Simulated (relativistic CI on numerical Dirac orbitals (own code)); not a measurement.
**Sensitivity of the levels of Ac XVIII to α and to the nuclear radius**

These numbers are calculated, not measured: Dirac-Coulomb-Breit CI, KLI orbitals optimised for each configuration, derivatives by finite differences, unscaled Slater integrals, QED left out (own radial code, finite nucleus).

CI space (outside the closed core [Kr] 4d10 4f14): 5s2.5p6.5d4, 5s2.5p6.5d3.5f, 5s2.5p5.5d5, 5s2.5p6.5d3.6s, 5s.5p6.5d5, 5s2.5p6.5d2.6s2, 5s2.5p6.5d3.6d, 5p6.5d6. Levels of other configurations are missing.

With x = (α/α₀)² − 1 an excitation energy changes as ω = ω₀ + qx; K = 2q/ω₀ is the relative enhancement. Terms are leading LS components, so labels can repeat. The field-shift factor is F = δν/δ⟨r²⟩ for the transition from the lowest level.

Lowest level 5s2.5p6.5d4 3P_0.

```
           Level  ω₀ (cm⁻¹)  q (cm⁻¹)     K  F (GHz/fm²)
5s2.5p6.5d4 5D_1    45670.6     60080  2.63         6.06
5s2.5p6.5d4 5D_2    66577.6     71590  2.15         7.18
5s2.5p6.5d4 3F_4    68960.0     60170  1.74         6.35
5s2.5p6.5d4 5D_3    74130.7     68960  1.86         6.85
5s2.5p6.5d4 5D_0   108047.4    117000  2.17           11
5s2.5p6.5d4 5D_4   113888.8    119900  2.11         12.4
5s2.5p6.5d4 5D_2   114189.2    107200  1.88         11.7
5s2.5p6.5d4 3G_3   116985.5    115800  1.98         11.6
5s2.5p6.5d4 3H_5   126072.7    117500  1.86         12.7
5s2.5p6.5d4 3P_1   129594.9    121000  1.87         12.7
5s2.5p6.5d4 3H_6   132545.4    118200  1.78         13.3
5s2.5p6.5d4 3G_4   139257.5    120100  1.72         11.9
5s2.5p6.5d4 3F_3   139457.5    115600  1.66         11.4
```

At this charge energies of transitions that change n are usually good to better than 1 %, and those within a shell (Δn = 0) to a few per cent. Terms inside the open d or f shell come out 10 to 20 % too wide with unscaled integrals.
